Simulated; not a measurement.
Reactions of C$_{2}$H$_{9}$GaN$_{2}$S (`C[N](C)[Ga]([NH2])[SH]`).

Calculated with an electronic-structure code (gas phase, PBE0-D4/def2-TZVP geometries, no zero-point term in ΔE). CCSD(T)/CBS adds triple-zeta CCSD(T) − MP2 to the extrapolated MP2 energy (def2 sets, frozen cores). This one scheme is used for every species, atoms too. Functionals use def2-TZVPP. No spin–orbit coupling; open shells (•) take unrestricted orbitals. Spin–orbit coupling would lower the free atoms: a little for C, S; clearly for Ga. Elements past krypton have def2 core potentials. Bonds to Ga, Mg, Sn are less sure, by a few kJ/mol each and by 10 to 20 or more in all where they break to atoms, as the def2 sets lack core-valence functions. Scalar relativity is left out up to krypton. One conformer a species, not always the lowest.

```
                                                                             reaction  ωB97M-V (kJ/mol)  CCSD/CBS(def2) (kJ/mol)  PBE-D4 (kJ/mol)
`C[N](C)[Ga]([NH2])[SH]` + `C[O][Mg][OH]` → `C[N](C)[Ga]([OH])[SH]` + `C[O][Mg][NH2]`                37                       43               34
                       `C[N](C)[Ga]([NH2])[SH]` + H₂O → `C[N](C)[Ga]([OH])[SH]` + NH₃               -24                      -19              -24
`C[N](C)[Ga]([NH2])[SH]` + `[NH2][Sn][F]` → `C[N](C)[Ga]([NH2])[NH2]` + `[F][Sn][SH]`                10                        6                7
                       `C[N](C)[Ga]([NH2])[SH]` + HCl → `[NH2][Ga]([SH])[Cl]` + `CNC`               -94                      -88              -89
                       `C[N](C)[Ga]([NH2])[SH]` + H₂S → `[NH2][Ga]([SH])[SH]` + `CNC`               -59                      -55              -60
                     `C[N](C)[Ga]([NH2])[SH]` + NH₃ → `C[N](C)[Ga]([NH2])[NH2]` + H₂S                63                       60               69
                        `C[N](C)[Ga]([NH2])[SH]` + H–F → `C[N](C)[Ga]([F])[SH]` + NH₃               -62                      -53              -61
                      `C[N](C)[Ga]([NH2])[SH]` + H₂O → `C[N](C)[Ga]([NH2])[OH]` + H₂S                36                       38               42
                      `C[N](C)[Ga]([NH2])[SH]` + CH₄ → `[CH3][Ga]([NH2])[SH]` + `CNC`                38                       41               39
                             `C[N](C)[Ga]([NH2])[SH]` → 2 C• + Ga• + 9 H• + 2 N• + S•              5248                     5165             5333
```

(1) Give the CCSD(T)/CBS values in the same order. (Best estimate.)

Largest T1 diagnostic: 0.017, for `[NH2][Sn][F]`.

## Answers

(1) The program gave: 42, -19, 7, -84, -53, 61, -51, 40, 43, 5247 kJ/mol.

Wall-clock times of runs on species here (2 to 16 atoms): PBE-D4/def2-TZVPP single point (19 runs), 0.2 to 17 s each on 2 to 4 threads, plus one NVIDIA H100 GPU for 5 of the runs; B97M-V/def2-TZVPP single point (15 runs), 0.45 to 17 s each on 2 to 4 threads, plus one NVIDIA H100 GPU for one of the runs; CCSD(T)/def2-TZVPP single point (19 runs), 0.25 to 92 s each on 2 to 4 threads, plus one NVIDIA H100 GPU for 7 of the runs; PBE0-D4/def2-TZVP vibrational analysis (15 runs), 0.8 s to 4.1 min each on 2 to 4 threads, plus one NVIDIA H100 GPU for 2 of the runs. They ran on various AMD EPYC and Arm Neoverse processors (where recorded). Some hosts and some GPUs were shared, so the times are rough. The program was a development build.
